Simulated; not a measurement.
Program: an electronic-structure code.

The input (input.yaml):

```yaml
crystal:
  periodic: [false, false, false]
  atoms:
    - { symbol: W, position_ang: [-0.192703, -0.168743, -0.618669] }
    - { symbol: F, position_ang: [0.345192, 0.435888, 1.104777] }
    - { symbol: Cl, position_ang: [2.031486, -0.09383, -1.312023] }
    - { symbol: Cl, position_ang: [-0.390171, 2.067307, -1.204117] }
    - { symbol: Cl, position_ang: [-2.414889, -0.124486, 0.084788] }
    - { symbol: O, position_ang: [0.05174, -1.883926, 0.124586] }
    - { symbol: H, position_ang: [0.330554, -2.146542, 1.025013] }
    - { symbol: Cl, position_ang: [-0.830911, -1.018602, -2.657024] }
    - { symbol: H, position_ang: [2.095369, 1.905666, 3.479688] }
    - { symbol: H, position_ang: [1.660334, 1.600767, 2.922484] }
basis:
  gaussian: { orbitals: def2-SVP }
hamiltonian:
  xc: pbe
neb:
  order_check: false
  images: 3
  f_tol: 0.03
  max_iterations: 8
  climbing: true
  final_atoms:
    - { symbol: W, position_ang: [0.10741379, -0.04643234, -0.20817364] }
    - { symbol: F, position_ang: [-0.00123755, 0.86819164, 2.28602849] }
    - { symbol: Cl, position_ang: [2.16079343, -0.85135516, -1.18325906] }
    - { symbol: Cl, position_ang: [0.16269146, 2.31472937, -0.23358154] }
    - { symbol: Cl, position_ang: [-2.13823244, -0.07355718, 0.38209306] }
    - { symbol: O, position_ang: [0.24687417, -1.61002508, 0.83590808] }
    - { symbol: H, position_ang: [1.10994776, -2.06558738, 0.92472257] }
    - { symbol: Cl, position_ang: [-0.49867849, -0.12369187, -2.43767499] }
    - { symbol: H, position_ang: [1.48989515, 0.40567967, 0.63474417] }
    - { symbol: H, position_ang: [0.04653372, 1.75554734, 1.94869586] }
  initial_path: idpp
  optimiser: cg
```

Command:

```bash
$ dft run input.yaml --threads 4 --pin off --max-ram 5120MiB --backend cpu --events-out ev --progress --plain --runs-dir out
```

Question: Does this input run?

Answer: The program refused the input.

```
Error: YAML parse error: error: line 36 column 14: unknown variant `cg`, expected one of quadratic_models, fire, lbfgs
  --> <input>:36:14
   |
34 |     - { symbol: H, position_ang: [0.04653372, 1.75554734, 1.94869586] }
35 |   initial_path: idpp
36 |   optimiser: cg
   |              ^ unknown variant `cg`, expected one of quadratic_models, fire, lbfgs
```

Time and hardware: the PBE/def2-SVP path search behind this (10 atoms in its input) lasted 0.02 s of wall time on 4 threads of Intel Xeon 6975P-C (Granite Rapids). The host was shared with other jobs. The program was a development build.
